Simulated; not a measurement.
Species: neutral terbium. Configuration: [Xe] 4f9 5f2 (not the ground configuration).

Method: Dirac Kohn-Sham, PBE, spin-unpolarised, spherical densities, point nucleus; open shells fill j = l - 1/2 first; computed with a radial shooting solver on a logarithmic mesh with Libxc functionals.

Energy parts (eV):
| part | energy |
|---|---|
| total | -318875.73 |
| kinetic | 348799.93 |
| electron-nucleus | -784565.52 |
| Hartree | 123885.14 |
| exchange-correlation | -6995.28 |

Orbitals (lengths in bohr, moments of r in powers of bohr):
| orbital | occ. | eigenvalue (eV) | <1/r> |
|---|---|---|---|
| 1s1/2 | 2 | -51813.65 | 73.13 |
| 2s1/2 | 2 | -8590.797 | 17.48 |
| 2p1/2 | 2 | -8163.503 | 17.45 |
| 2p3/2 | 4 | -7416.868 | 15.35 |
| 3s1/2 | 2 | -1911.200 | 6.379 |
| 3p1/2 | 2 | -1725.570 | 6.293 |
| 3p3/2 | 4 | -1571.434 | 5.760 |
| 3d3/2 | 4 | -1251.978 | 5.640 |
| 3d5/2 | 6 | -1218.352 | 5.508 |
| 4s1/2 | 2 | -384.7483 | 2.664 |
| 4p1/2 | 2 | -312.0495 | 2.556 |
| 4p3/2 | 4 | -277.7636 | 2.374 |
| 4d3/2 | 4 | -158.1516 | 2.152 |
| 4d5/2 | 6 | -151.9626 | 2.107 |
| 4f5/2 | 6 | -11.3174 | 1.521 |
| 4f7/2 | 3 | -10.5326 | 1.498 |
| 5s1/2 | 2 | -55.4825 | 1.004 |
| 5p1/2 | 2 | -35.9601 | 0.8808 |
| 5p3/2 | 4 | -31.5554 | 0.8170 |
| 5d3/2 | 0 | -8.0520 | 0.5138 |
| 5d5/2 | 0 | -7.7458 | 0.5008 |
| 5f5/2 | 2 | -0.6245 | 0.1082 |
| 5f7/2 | 0 | -0.6235 | 0.1082 |
| 6s1/2 | 0 | -8.8327 | 0.3566 |

The highest occupied level is 5f5/2 at -0.625 eV. The configuration is held as typed, so some empty levels lie below it. The density falls to 0.001 e/bohr^3 at r = 3.48 bohr.

Time and hardware: the calculation behind this took 0.24 s on one thread (processor not recorded).
